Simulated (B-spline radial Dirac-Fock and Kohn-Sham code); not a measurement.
## Scattering functions of Bk⁵⁺

System: Bk⁵⁺ in the configuration 1s2 2s2 2p6 3s2 3p6 3d10 4s2 4p6 4d10 4f14 5s2 5p6 5d10 5f6 6s2 6p6, inside a Watson sphere of charge -5 and radius 2.4 Å (a model of the Madelung potential; inside it an electron's potential energy is raised by 30.0 eV).

The computed values come from a radial B-spline solver: Dirac-Fock densities. f₀ is the Fourier transform of the spherical electron density, S the Waller-Hartree incoherent function, and s = sin θ/λ.

| s (Å⁻¹) | f₀ | S |
| --- | --- | --- |
| 0 | 92.000 | 0.000 |
| 0.05 | 91.227 | 0.782 |
| 0.1 | 89.021 | 2.856 |
| 0.15 | 85.688 | 5.613 |
| 0.2 | 81.635 | 8.520 |
| 0.25 | 77.266 | 11.335 |
| 0.3 | 72.911 | 14.022 |
| 0.35 | 68.781 | 16.594 |
| 0.4 | 64.982 | 19.031 |
| 0.45 | 61.537 | 21.309 |
| 0.5 | 58.423 | 23.427 |
| 0.6 | 53.011 | 27.301 |
| 0.7 | 48.422 | 30.885 |
| 0.8 | 44.446 | 34.248 |
| 0.9 | 40.969 | 37.385 |
| 1 | 37.910 | 40.300 |
| 1.1 | 35.196 | 42.991 |
| 1.2 | 32.758 | 45.441 |
| 1.4 | 28.500 | 49.615 |
| 1.6 | 24.872 | 53.011 |
| 1.8 | 21.812 | 55.938 |
| 2 | 19.317 | 58.591 |
| 2.5 | 15.247 | 64.448 |
| 3 | 13.021 | 69.287 |
| 3.5 | 11.331 | 73.034 |
| 4 | 9.737 | 75.853 |
| 5 | 7.101 | 79.797 |
| 6 | 5.574 | 82.519 |

f₀ starts at the number of electrons, 92, and has fallen to half at s ≈ 0.76 Å⁻¹. The sum of ⟨r²⟩ over the electrons is 42.49 bohr².
